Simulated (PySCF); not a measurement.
**What settings do to a single point of [Pb(NC)2]2+**

The sound run of [Pb(NC)2]2+ (singlet) uses PySCF 2.14.0, RKS r2SCAN, Pb def2-SVP with ECP60, N def2-SVP, C def2-SVP; non-relativistic Hamiltonian with scalar-relativistic core potentials where named; density fitting; no spin-orbit coupling, grid (50, 194), threshold 1e-8 Eh and 55 cycles, at the relaxed geometry:

```xyz
5

Pb    0.0000    0.0000    0.0000
N     0.0000    0.0000    2.3932
C     0.0000    0.0000    3.5761
N     0.0000    0.0000   -2.3932
C     0.0000    0.0000   -3.5761
```

There Pb1 has a Mulliken charge of 1.63 e and the dipole about the centre of mass is 0.00 D. Each run below changes one thing and starts from free metal ions and neutral atoms unless it says otherwise; with 55 cycles, smearing, a level shift and second-order steps follow where DIIS fails, and their cycles count. Energy shifts count from the sound run.

```csv
change,outcome,cycles,energy shift (eV),largest force component (eV/Å),charge on Pb1 (e),dipole about the centre of mass (D)
cycle limit 8,not converged,8,–,–,–,–
"N4 put 1.1 Å from Pb1, limit 66 cycles",not converged,66,–,–,–,–
all coordinates × 1.12,converged,124,2.02,9.90,1.63,0.00
threshold 1e-05,converged,10,0.0005,0.02,1.62,0.01
```

(1) How does the run with this change end: grid (40, 110)?

Forces carry noise of the integration grid, about 0.01 to 0.03 eV/Å.

The relaxed state isn't the lowest spin state tried at its geometry. No frequency check is given that shows the relaxed geometry to be a minimum. The gap of the closed shell is small, and it wasn't tested for a lower spin-broken solution at this geometry.

Answers

(1) outcome converged, cycles 14, energy shift (eV) 0.0710, largest force component (eV/Å) 0.04, charge on Pb1 (e) 1.62, dipole about the centre of mass (D) 0.00.

Cost: 7 timed runs behind this (inputs of 5 atoms; 2 unconverged or failed) lasted 1.3 to 51 s of wall time each (median 9.9 s), on 2 threads of Arm Neoverse V1. The hosts were shared with other jobs.
